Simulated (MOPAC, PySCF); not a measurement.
Positional isomers: silole chloro. Gas-phase values, no solvent. Strings in code marks are SMILES.

Quantity: electronic energy of isomers of C4H5ClSi relative to `Cl[SiH]1C=CC=C1`, in eV. Semi-empirical values (MOPAC) are differences of heats of formation.

Level 1: B3LYP-D3(BJ)/def2-TZVP (PySCF)
Level 2: PBE-D3(BJ)/def2-TZVP // B3LYP-D3(BJ)/def2-TZVP (PySCF)
Level 3: PM3 // B3LYP-D3(BJ)/def2-TZVP (MOPAC)
Level 4: PM6 // B3LYP-D3(BJ)/def2-TZVP (MOPAC)

```csv
species,level 2,level 3,level 4
`ClC1=C[SiH2]C=C1`,1.37,1.45,1.16
`ClC1=CC=C[SiH2]1`,1.48,1.46,1.25
```

Task: What does level 1 give for each?

Result: 
- `ClC1=C[SiH2]C=C1`: 1.46
- `ClC1=CC=C[SiH2]1`: 1.57
